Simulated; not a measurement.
Mc, configuration [Rn] 5f14 6d10 7s2 7p3 (a chosen configuration; the ground configuration is not known).

Method: non-relativistic Kohn-Sham, r2SCAN, spin-polarised, spherical densities, point nucleus; open shells are filled with parallel spins first (spin-orbit coupling, left out, can overturn this in heavy ions); meta-GGA in the generalised Kohn-Sham scheme; relativity is left out, which matters for an element this heavy; computed with a radial shooting solver on a logarithmic mesh with Libxc functionals.

Energy parts (eV):
total: -1186145.36
kinetic: 1185958.73
electron-nucleus: -2808815.97
Hartree: 453756.31
exchange-correlation: -17044.44

Orbitals (lengths in bohr, moments of r in powers of bohr; <r^-3> diverges for s and p1/2; r(max) is where P^2 peaks):
orbital,occ.,eigenvalue (eV),<r^4>,<r^-3>,r(max),<1/r>
1s up,1,-159795.9,1.333e-07,-,0.008725,114.4
1s down,1,-159795.9,1.333e-07,-,0.008725,114.4
2s up,1,-29057.54,0.00002014,-,0.04692,27.40
2s down,1,-29057.55,0.00002014,-,0.04692,27.40
2p up,3,-28307.68,0.00001234,56410,0.03623,27.44
2p down,3,-28307.66,0.00001234,56410,0.03623,27.44
3s up,1,-7926.096,0.0006050,-,0.1251,11.01
3s down,1,-7926.093,0.0006050,-,0.1251,11.01
3p up,3,-7542.057,0.0005139,13390,0.1167,10.98
3p down,3,-7542.044,0.0005139,13390,0.1167,10.98
3d up,5,-6824.564,0.0003139,2490,0.09023,10.95
3d down,5,-6824.550,0.0003139,2490,0.09023,10.95
4s up,1,-2287.710,0.009953,-,0.2650,5.218
4s down,1,-2287.695,0.009952,-,0.2650,5.218
4p up,3,-2096.420,0.009803,3858,0.2604,5.149
4p down,3,-2096.400,0.009802,3858,0.2604,5.149
4d up,5,-1736.906,0.009165,676.8,0.2464,5.024
4d down,5,-1736.885,0.009165,676.8,0.2464,5.024
4f up,7,-1231.013,0.007191,193.7,0.2014,4.850
4f down,7,-1230.994,0.007191,193.7,0.2014,4.850
5s up,1,-588.3142,0.1363,-,0.5156,2.591
5s down,1,-588.2678,0.1363,-,0.5156,2.591
5p up,3,-502.5874,0.1512,1102,0.5224,2.511
5p down,3,-502.5388,0.1512,1102,0.5224,2.511
5d up,5,-346.1320,0.1919,175.5,0.5360,2.344
5d down,5,-346.0778,0.1918,175.5,0.5360,2.344
5f up,7,-143.6557,0.3350,39.82,0.5611,2.038
5f down,7,-143.5843,0.3348,39.83,0.5611,2.039
6s up,1,-107.4368,2.424,-,1.022,1.202
6s down,1,-107.3239,2.426,-,1.022,1.201
6p up,3,-77.5015,3.301,231.3,1.077,1.115
6p down,3,-77.4138,3.284,230.8,1.077,1.114
6d up,5,-28.9186,8.491,26.66,1.235,0.9049
6d down,5,-28.7216,7.969,26.94,1.235,0.9102
7s up,1,-11.2547,110.9,-,2.406,0.4503
7s down,1,-9.0597,105.4,-,2.364,0.4627
7p up,3,-5.4007,244.6,20.81,2.823,0.3718
7p down,0,-2.9476,220.9,22.79,2.790,0.3824

The highest occupied level is 7p up at -5.401 eV. Virial ratio -V/T = 2.00016. The spin density at the nucleus is -2.604 e/bohr^3 (1s -0.141, 2s 0.021, 3s 0.063, 4s 0.045, 5s 0.098, 6s 0.642, 7s -3.332). Spin moment in Bohr magnetons: 3. The electron density at the nucleus is 1.106e+06 e/bohr^3. The density falls to 0.001 e/bohr^3 at r = 5.09 bohr. Summed over all electrons, <r^2> = 104.4 bohr^2, which gives a Langevin (diamagnetic) susceptibility term of -82.7 x 10^-6 cm^3/mol.

Cost: the calculation behind this took 0.5 s (wall time) on one thread (processor not recorded).
